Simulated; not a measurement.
`[CH3][SnH2][GaH2]` + `CCO` → `CC[O][SnH2][CH3]` + `[GaH3]`  (cleavage of the Sn–Ga bond)

Isolated molecules relaxed with PBE0-D4/def2-TZVP; ΔE leaves out vibrations. CCSD(T)/CBS is the MP2 limit (def2-TZVPP, def2-QZVPP) plus CCSD(T) − MP2 in def2-TZVPP, frozen cores. DFT in def2-TZVPP. def2 core potentials past Kr. For Ga, Sn outer-core shells are correlated without core-valence functions, which leaves a few kJ/mol of doubt a bond. Scalar relativity is left out up to krypton. Each species was taken in one conformer, which may not be the lowest.

`[CH3][SnH2][GaH2]`:

Z-matrix (Å, degrees):
```
C
Sn 1 2.149
H 1 1.090 2 110.0
H 1 1.090 2 109.9 3 -120.1
H 1 1.090 2 110.0 3 119.9
Ga 2 2.622 1 113.9 3 -59.5
H 2 1.717 1 108.0 3 177.4
H 2 1.717 1 107.9 3 63.2
H 6 1.574 2 120.9 1 -177.4
H 6 1.576 2 121.1 1 2.7
```

`CCO`:

Z-matrix (Å, degrees):
```
C
C 1 1.513
H 1 1.092 2 110.6
H 1 1.093 2 110.8 3 120.4
H 1 1.095 2 111.1 3 -120.1
O 2 1.413 1 112.9 3 56.8
H 2 1.099 1 110.2 3 -178.8
H 2 1.093 1 110.3 3 -60.9
H 6 0.961 2 108.2 1 58.8
```

`CC[O][SnH2][CH3]`:

Cartesian coordinates in Å:
```
C -1.910 1.647 -0.975
C -0.482 1.407 -0.544
O -0.348 0.076 -0.109
Sn 1.402 -0.573 0.526
C 1.010 -2.598 1.033
H -2.044 2.676 -1.319
H -2.179 0.971 -1.789
H -2.593 1.467 -0.142
H 0.196 1.618 -1.387
H -0.217 2.114 0.259
H 2.510 -0.374 -0.767
H 1.848 0.411 1.857
H 1.909 -3.079 1.417
H 0.230 -2.632 1.794
H 0.667 -3.131 0.146
```

`[GaH3]`:

```xyz
4

Ga    0.000    0.001    0.000
H    -1.333   -0.149    0.814
H     0.133   -0.663   -1.415
H     1.199    0.812    0.602
```

```json
{"level": "B2PLYP", "ΔE (kcal/mol)": "7.2"}
{"level": "PBE", "ΔE (kcal/mol)": "10.2"}
```

(1) What does CCSD(T)/CBS give? (Best estimate.)

Largest T1 diagnostic among the species: 0.013.

Answers

(1) The calculation gave: +7.4 kcal/mol. The listed levels differ from it by -0.2, 2.8 kcal/mol.

The D4 term adds −0.8 kcal/mol with B3LYP and −0.4 kcal/mol with PBE0; it sums over pairs of atoms, weighted by their polarisabilities, and B3LYP, whose exchange is more repulsive, gets the larger term. In def2-TZVPP, CCSD(T) changes the Hartree–Fock value by +1.1 kcal/mol (the triples alone add −0.4 kcal/mol) and MP2 changes it by +0.9 kcal/mol.

B3LYP here is the variant with VWN-RPA as its local correlation; programs differ in this.

CCSD(T)/CBS has its own doubt, a few kJ/mol and more with outer-core shells, so smaller differences from it don't rank the levels.

Wall-clock times of runs on species here (4 to 15 atoms): PBE0-D4/def2-TZVPP single point (4 runs), 0.75 to 16 s each on 2 threads, plus one NVIDIA H100 GPU for one of the runs; CCSD(T)/def2-TZVPP single point (4 runs), 2.8 s to 9.9 min each on 2 threads, plus one NVIDIA H100 GPU for one of the runs; CCSD(T)/def2-QZVPP single point, 29 s on 2 threads; PBE0-D4/def2-TZVP vibrational analysis (3 runs), 14 s to 4.2 min each on 2 threads. They ran on AMD EPYC 7R13 or Arm Neoverse V1 (where recorded). Some hosts and some GPUs were shared, so the times are rough. The program was a development build.
